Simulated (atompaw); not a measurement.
# How hard is this americium PAW (atompaw) potential?

americium, PAW, made with atompaw 4.2.0.5 (PBE, scalar-relativistic). Core [Rn], reference 5f7 6d0 7s1.75 7p0.25. Waves: 7s (bound): rc 2.90 bohr; 7s channel at 1.4 Ry: rc 2.90 bohr; 7p (bound): rc 3.00 bohr; 7p channel at 0.6 Ry: rc 3.00 bohr; 6d (bound, empty): rc 3.00 bohr; 6d channel at 2.8 Ry: rc 3.00 bohr; 5f (bound): rc 3.00 bohr; 5f channel at 1 Ry: rc 1.30 bohr. Local part: bessel scheme, radius 2.70 bohr. Core correction: smooth core density matched at 1.85 bohr. Augmentation charge: sinc compensation charge, radius 2.95 bohr; PAW radius 3.00 bohr; waves and projectors: custom polynom vanderbiltortho.

The pseudo-atom Hamiltonian at the reference potential is diagonalised in spherical Bessel functions j_l(qr) that vanish at 20 bohr, with q² up to the cutoff. All-electron valence levels (Ry): 7s -0.3048, 7p -0.0842, 6d -0.1093, 5f -0.2167.

Q: How do the lowest levels (Ry) of each channel move with the cutoff, and are there ghosts?

A:

```json
{"cutoff (Ry)": "8", "s #1": "-5.3193", "s #2": "-0.3045", "p #1": "-1.7027", "p #2": "-0.0839", "d #1": "-0.1081", "f #1": "-0.1717", "f #2": "0.0799", "Σ f·Δε (mRy)": "316.0"}
{"cutoff (Ry)": "10", "s #1": "-5.3380", "s #2": "-0.3046", "p #1": "-1.7099", "p #2": "-0.0840", "d #1": "-0.1091", "f #1": "-0.2049", "f #2": "0.0798", "Σ f·Δε (mRy)": "83.3"}
{"cutoff (Ry)": "12", "s #1": "-5.3385", "s #2": "-0.3047", "p #1": "-1.7104", "p #2": "-0.0840", "d #1": "-0.1091", "f #1": "-0.2146", "f #2": "0.0797", "Σ f·Δε (mRy)": "15.2"}
{"cutoff (Ry)": "15", "s #1": "-5.3401", "s #2": "-0.3047", "p #1": "-1.7105", "p #2": "-0.0841", "d #1": "-0.1092", "f #1": "-0.2160", "f #2": "0.0797", "Σ f·Δε (mRy)": "4.8"}
{"cutoff (Ry)": "18", "s #1": "-5.3430", "s #2": "-0.3047", "p #1": "-1.7105", "p #2": "-0.0841", "d #1": "-0.1093", "f #1": "-0.2162", "f #2": "0.0797", "Σ f·Δε (mRy)": "3.9"}
{"cutoff (Ry)": "21", "s #1": "-5.3436", "s #2": "-0.3048", "p #1": "-1.7106", "p #2": "-0.0841", "d #1": "-0.1093", "f #1": "-0.2165", "f #2": "0.0797", "Σ f·Δε (mRy)": "1.7"}
{"cutoff (Ry)": "25", "s #1": "-5.3437", "s #2": "-0.3048", "p #1": "-1.7106", "p #2": "-0.0841", "d #1": "-0.1093", "f #1": "-0.2167", "f #2": "0.0797", "Σ f·Δε (mRy)": "0.4"}
{"cutoff (Ry)": "30", "s #1": "-5.3438", "s #2": "-0.3048", "p #1": "-1.7106", "p #2": "-0.0841", "d #1": "-0.1093", "f #1": "-0.2167", "f #2": "0.0797", "Σ f·Δε (mRy)": "0.3"}
{"cutoff (Ry)": "35", "s #1": "-5.3441", "s #2": "-0.3048", "p #1": "-1.7106", "p #2": "-0.0841", "d #1": "-0.1093", "f #1": "-0.2167", "f #2": "0.0797", "Σ f·Δε (mRy)": "0.1"}
{"cutoff (Ry)": "400", "s #1": "-5.3442", "s #2": "-0.3048", "p #1": "-1.7106", "p #2": "-0.0841", "d #1": "-0.1093", "f #1": "-0.2167", "f #2": "0.0796", "Σ f·Δε (mRy)": "0.0"}
```

Result: ghost states, extra bound levels that the all-electron valence spectrum of the same l lacks: s at -72.7 eV, p at -23.3 eV (a true bound ghost makes a file unfit for plane-wave use); 10 mRy is reached at 15 Ry and 1 mRy at 25 Ry.

The atompaw run behind this took 20 s of wall time on one thread (processor not recorded).
